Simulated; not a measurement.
Values are calculated unless marked as measured or tabulated.
Dy, configuration [Xe] 4f10 6s2 (the NIST ground configuration). Level of theory: scalar-relativistic Kohn-Sham, HCTH/407, spin-polarised, spherical densities, finite nucleus; open shells are filled with parallel spins first (spin-orbit coupling, left out, can overturn this in heavy ions); Fermi nuclear charge, rms radius 5.2218 fm (a radial shooting solver on a logarithmic mesh with Libxc functionals).

Normalised radial functions P(r) = r R(r), r in bohr:

| r | 5s down | 4f down | 6p up |
|---|---|---|---|
| 0.00448 | 0.1294 | 0.0000 | 0.0026 |
| 0.006169 | 0.1489 | 0.0000 | 0.0044 |
| 0.008564 | 0.1605 | 0.0000 | 0.0074 |
| 0.01179 | 0.1544 | 0.0001 | 0.0121 |
| 0.01637 | 0.1176 | 0.0002 | 0.0190 |
| 0.02255 | 0.0414 | 0.0007 | 0.0279 |
| 0.03105 | -0.0728 | 0.0022 | 0.0372 |
| 0.0431 | -0.1978 | 0.0067 | 0.0429 |
| 0.05936 | -0.2553 | 0.0190 | 0.0369 |
| 0.0824 | -0.1571 | 0.0509 | 0.0115 |
| 0.1135 | 0.1029 | 0.1215 | -0.0289 |
| 0.1563 | 0.3470 | 0.2589 | -0.0599 |
| 0.2169 | 0.2639 | 0.4873 | -0.0422 |
| 0.2987 | -0.1970 | 0.7658 | 0.0295 |
| 0.4114 | -0.5436 | 1.0007 | 0.0894 |
| 0.5711 | -0.2138 | 1.0709 | 0.0510 |
| 0.7865 | 0.5528 | 0.9430 | -0.0697 |
| 1.092 | 1.0193 | 0.7018 | -0.1577 |
| 1.503 | 0.8584 | 0.4615 | -0.1133 |
| 2.07 | 0.4247 | 0.2687 | 0.0499 |
| 2.874 | 0.1178 | 0.1386 | 0.2522 |
| 3.958 | 0.0181 | 0.0682 | 0.3981 |
| 5.451 | 0.0012 | 0.0298 | 0.4229 |
| 7.567 | 0.0000 | 0.0115 | 0.3526 |
| 10.42 | 0.0000 | 0.0032 | 0.1651 |
| 14.47 | 0.0000 | 0.0005 | 0.0423 |
| 19.92 | 0.0000 | 0.0001 | 0.0072 |

5s down: eigenvalue -48.235 eV, 4 radial nodes at r = 0.0256, 0.101, 0.265, 0.628 bohr, <r> = 1.31 bohr, 90 % of the charge inside 1.89 bohr. 4f down: eigenvalue -1.959 eV, 0 radial nodes, <r> = 0.906 bohr, 90 % of the charge inside 1.61 bohr. 6p up (empty): eigenvalue -1.317 eV, 4 radial nodes at r = 0.0910, 0.266, 0.661, 1.90 bohr, <r> = 6.10 bohr, 90 % of the charge inside 9.05 bohr.

Timing: the calculation behind this took 0.34 s of wall time on one thread (processor not recorded).
